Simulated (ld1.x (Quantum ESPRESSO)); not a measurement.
## Varying the PAW potential for americium (Am)

Base potential:

americium, PAW, made with ld1.x (Quantum ESPRESSO) 7.5 (PBE, scalar-relativistic). Core [Xe] 4f14 5d10, reference 5f7 6s2 6p6 6d0 7s1.5 7p0.5. Waves: 6s (bound): rcut 2.60, rcutus 2.80 bohr; 7s (bound): rcut 2.60, rcutus 2.80 bohr; 6p (bound): rcut 2.25, rcutus 2.80 bohr; 7p (bound): rcut 2.25, rcutus 2.80 bohr; 6d (bound, empty): rcut 3.50, rcutus 4.30 bohr; 6d channel at 4.65 Ry: rcut 3.50, rcutus 4.30 bohr; 5f (bound): rcut 1.20, rcutus 1.50 bohr; 5f channel at 3.45 Ry: rcut 1.20, rcutus 1.50 bohr. Local part: all-electron potential smoothed inside 2.60 bohr (lloc = -1). Core correction: Bessel-smoothed model core inside 1.20 bohr. Augmentation charge: BESSEL, radius 1.20 bohr.

Cutoffs, loose and tight: the cutoffs (Ry, on a coarse ladder) from which the occupation-weighted sum of valence levels, in a spherical-Bessel basis at the reference potential, stays within 10 and 1 mRy of its value at 400 Ry. They do not see the model core or the augmentation charge, which bear on the density cutoff. Test errors are all-electron minus pseudo excitation energies from the reference, over the configurations 5f7 6s2 6p6 6d0 7s2 7p0; 5f7 6s2 6p6 6d0 7s1 7p0; 5f7 6s2 6p6 6d0 7s0 7p0; 5f7 6s2 6p6 6d0.5 7s1.5 7p0; 5f5 6s2 6p6 6d0 7s0 7p0; 5f8 6s2 6p6 6d0 7s0 7p0; 5f7 6s2 6p6 6d1 7s1 7p0. A dash means not determined; rows that change the core or the reference have their own tests.

A true bound ghost makes a file unfit for plane-wave use even where its test errors are small: the radial tests pick states by their node count and pass the ghost by.

Cutoffs are not given where the Bessel-basis levels miss the radial ones by over 6 mRy, ghosts where they miss by over 20 mRy; a channel whose overlap is not positive is not tested.

A file whose overlap is not positive is unfit for use, and its test errors describe a broken file.

| change | outcome | bound ghosts | largest test error (meV) |
| --- | --- | --- | --- |
| base | generated, overlap not positive | not determined (overlap not positive) | test run stopped at test 1 of 7 (negative rho) |
| waves 6d (bound): rcut 2.64, rcutus 2.80 bohr; 6d channel at 4.65 Ry: rcut 2.64, rcutus 2.80 bohr | generated, overlap not positive | not determined (overlap not positive) | test run stopped at test 1 of 7 (negative rho) |
| waves 6d (bound): rcut 3.02, rcutus 3.20 bohr; 6d channel at 4.65 Ry: rcut 3.02, rcutus 3.20 bohr | generated, overlap not positive | not determined (overlap not positive) | test run stopped at test 1 of 7 (negative rho) |
| waves 6d (bound): rcut 3.50, rcutus 3.78 bohr; 6d channel at 4.65 Ry: rcut 3.50, rcutus 3.78 bohr | generated, overlap not positive | not determined (overlap not positive) | test run stopped at test 1 of 7 (negative rho) |
| waves 6d (bound): rcut 3.50, rcutus 4.20 bohr; 6d channel at 4.65 Ry: rcut 3.50, rcutus 4.20 bohr | generated, overlap not positive | not determined (overlap not positive) | test run stopped at test 1 of 7 (negative rho) |
| waves 6d (bound): rcut 3.50, rcutus 4.62 bohr; 6d channel at 4.65 Ry: rcut 3.50, rcutus 4.62 bohr | generated, overlap not positive | d (p not tested, overlap not positive) | test run stopped at test 1 of 7 (negative rho) |
| waves 6d (bound): rcut 3.50, rcutus 5.00 bohr; 6d channel at 4.65 Ry: rcut 3.50, rcutus 5.00 bohr | generated, overlap not positive | d (p not tested, overlap not positive) | test run stopped at test 1 of 7 (negative rho) |
| waves 6d (bound): rcut 3.50, rcutus 5.62 bohr; 6d channel at 4.65 Ry: rcut 3.50, rcutus 5.62 bohr | generated, overlap not positive | d (p not tested, overlap not positive) | test run stopped at test 1 of 7 (negative rho) |
| waves 6d (bound): rcut 3.50, rcutus 6.08 bohr; 6d channel at 4.65 Ry: rcut 3.50, rcutus 6.08 bohr | generated, overlap not positive | not determined (overlap not positive) | test run stopped at test 1 of 7 (negative rho) |

Question: What comes out with this change to the base: waves 6d (bound): rcut 3.50, rcutus 6.46 bohr; 6d channel at 4.65 Ry: rcut 3.50, rcutus 6.46 bohr?

Answer: outcome: failed: compute_chi: phi_in too large before r_c. Cause: the pseudo-wave handed to the routine for χ is out of range inside the radius.

Reading the sweep of the d radius (base included, trends over the rows without a ghost): Bound ghosts are found at 4.62, 5, 5.62 bohr. Every judged row has one, so this setting neither creates nor removes them. The generation fails at 6.46 bohr.

Run times: 10 timed runs behind this (1 unconverged or failed) lasted 0.16 to 1.8 s of wall time each (median 1.6 s), on one thread (processor not recorded).
